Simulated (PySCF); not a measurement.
Computed shifts of a molecule C3H5FO2, PBE/pcSseg-1 in PySCF, GIAO, gas phase, equivalent atoms averaged, in ppm (number of nuclei): ¹³C: 175.4 (1), 92.2 (1), 23.1 (1). ¹⁹F: -242.9 (1). ¹H: 6.11 (1), 5.35 (1), 1.84 (3). References: ¹³C against TMS (σ = 182.0 ppm); ¹⁹F against CFCl3 (σ = 133.6 ppm); ¹⁷O against H2O (σ = 334.3 ppm); ¹H against TMS (σ = 31.49 ppm), references at their B3LYP-D3(BJ)/def2-TZVP geometries, non-relativistic. Coordinates come from a PBE0-D3(BJ)/def2-SVP optimisation. The values are those of a single conformer.

Task: Pick the molecule that these values belong to.
A) CC1(F)OCO1
B) O[C@@H]1[C@H](O)[C@@H]1F
C) C[C@H](F)C(=O)O

Result: C, C[C@H](F)C(=O)O
